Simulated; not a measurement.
Species: the carbon ion C5+. Configuration: 2s1 (not the ground configuration). Calculated with a radial shooting solver on a logarithmic mesh with Libxc functionals: scalar-relativistic Kohn-Sham, LDA (Slater exchange, Perdew-Wang correlation), spin-unpolarised, spherical densities, finite nucleus; Fermi nuclear charge, rms radius 2.4702 fm; without spin polarisation the odd electron is poorly described.

Normalised radial functions P(r) = r R(r), r in bohr:

r,2s
0.009213,0.0899
0.01229,0.1176
0.01626,0.1518
0.02169,0.1957
0.02892,0.2494
0.03827,0.3109
0.05104,0.3815
0.06808,0.4539
0.0908,0.5163
0.1201,0.5487
0.1602,0.5249
0.2137,0.4091
0.2828,0.1815
0.3771,-0.1705
0.503,-0.5866
0.6709,-0.9386
0.8877,-1.0668
1.184,-0.9022
1.579,-0.5430
2.089,-0.2221
2.787,-0.0525

2s: eigenvalue -111.45 eV, 1 radial node at r = 0.332 bohr, <r> = 1.01 bohr, 90 % of the charge inside 1.53 bohr.

Run time: the calculation behind this took 0.01 s of wall time on one thread (processor not recorded).
